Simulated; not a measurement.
Species: B2H6, charge 0, multiplicity 1. 
Geometry from a B3LYP-D3(BJ)/def2-TZVP optimisation:
```xyz
8

B      0.8790     0.0024     0.0017
B     -0.8790    -0.0024    -0.0017
H     -0.0027     0.9741    -0.0040
H      1.4545     0.0082     1.0391
H      1.4585    -0.0002    -1.0335
H      0.0027    -0.9741     0.0040
H     -1.4585     0.0002     1.0335
H     -1.4545    -0.0082    -1.0391
```

Total electronic energies in hartree. Valence correlation only, unless marked. Spin-orbit coupling is left out. No relativistic terms. CBS marks a two-point X^-3 extrapolation of the correlation energy; Hartree-Fock from the larger set. [CCSD(T)-MP2]/basis is that difference in the basis named.

```json
[
 {"level": "HF/cc-pVDZ", "program": "unnamed code", "energy (Eh)": "-52.81534"},
 {"level": "HF/cc-pVTZ", "program": "unnamed code", "energy (Eh)": "-52.83499"},
 {"level": "HF/aug-cc-pVQZ", "program": "unnamed code", "energy (Eh)": "-52.83912"},
 {"level": "PBE/def2-TZVPD", "program": "unnamed code", "energy (Eh)": "-53.18648"},
 {"level": "BLYP/def2-TZVPD", "program": "unnamed code", "energy (Eh)": "-53.24418"},
 {"level": "revPBE/def2-TZVPD", "program": "unnamed code", "energy (Eh)": "-53.27558"},
 {"level": "r2SCAN-D4/def2-TZVPD", "program": "unnamed code + dftd4", "energy (Eh)": "-53.25001"},
 {"level": "PBE0/def2-QZVPP", "program": "unnamed code", "energy (Eh)": "-53.21542"},
 {"level": "BHLYP/def2-TZVPD", "program": "unnamed code", "energy (Eh)": "-53.26062"},
 {"level": "B2GP-PLYP/def2-TZVPD", "program": "unnamed code", "energy (Eh)": "-53.20851"},
 {"level": "PBE-QIDH/def2-TZVPD", "program": "unnamed code", "energy (Eh)": "-53.19880"},
 {"level": "RPA@PBE/cc-pVQZ", "program": "unnamed code", "energy (Eh)": "-53.36448"},
 {"level": "MP2/def2-TZVPP", "program": "unnamed code", "energy (Eh)": "-53.09832"},
 {"level": "RI-MP2/CBS(def2-TZVPPD,def2-QZVPPD)", "program": "unnamed code", "energy (Eh)": "-53.1265"},
 {"level": "SCS-MP2/6-31G", "program": "unnamed code", "energy (Eh)": "-52.91965"},
 {"level": "CCSD/6-31G*", "program": "unnamed code", "energy (Eh)": "-53.02759"},
 {"level": "CCSD/cc-pVDZ", "program": "unnamed code", "energy (Eh)": "-53.07301"},
 {"level": "CCSD(T)/STO-3G", "program": "unnamed code", "energy (Eh)": "-52.28531"},
 {"level": "CCSD(T)/6-31G", "program": "unnamed code", "energy (Eh)": "-52.94530"},
 {"level": "CCSD(T)/cc-pVTZ", "program": "unnamed code", "energy (Eh)": "-53.14323"},
 {"level": "RI-MP2/CBS(aug-cc-pVTZ,aug-cc-pVQZ)+[CCSD(T)-MP2]/aug-cc-pVTZ", "program": "unnamed code", "energy (Eh)": "-53.1730"},
 {"level": "RI-MP2/CBS(def2-TZVPP,def2-QZVPP)+[CCSD(T)-MP2]/def2-TZVPP", "program": "unnamed code", "energy (Eh)": "-53.1728"},
 {"level": "RI-MP2/CBS(def2-TZVPPD,def2-QZVPPD)+[CCSD(T)-MP2]/def2-TZVPPD", "program": "unnamed code", "energy (Eh)": "-53.1727"}
]
```

Totals of different functionals don't rank their quality; only differences between species are comparable.
